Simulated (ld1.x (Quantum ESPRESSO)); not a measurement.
**Yb: RRKJ pseudisation with PBE, scalar-relativistic reference atom.**

Yb, norm-conserving RRKJ (Kleinman–Bylander form), made with ld1.x (Quantum ESPRESSO) 7.5 (PBE, scalar-relativistic). Core [Kr] 4d10 5s2, reference 4f14 5p6 5d0 6s2 6p0. Waves: 5p (bound): rc 1.50 bohr; 5d (bound, empty): rc 2.30 bohr; 4f (bound): rc 0.85 bohr; 6s (bound): rc 2.50 bohr. Local part: the s channel. Core correction: none.

Calculated quality:

```json
{"Cutoffs needed": "over 300 Ry and over 300 Ry (the cutoffs (Ry, on a coarse ladder) from which the occupation-weighted sum of valence levels, in a spherical-Bessel basis at the reference potential, stays within 10 and 1 mRy of its value at 400 Ry)", "Ghost test": "no extra level below or beside the all-electron valence levels (p, d, f, s tested) (spherical-Bessel basis up to 400 Ry, 20 bohr box)", "Configuration tests": "no test is counted, since the test run did not reproduce the reference configuration"}
```

Generation and tests took about 10 s on one core of a shared server CPU.
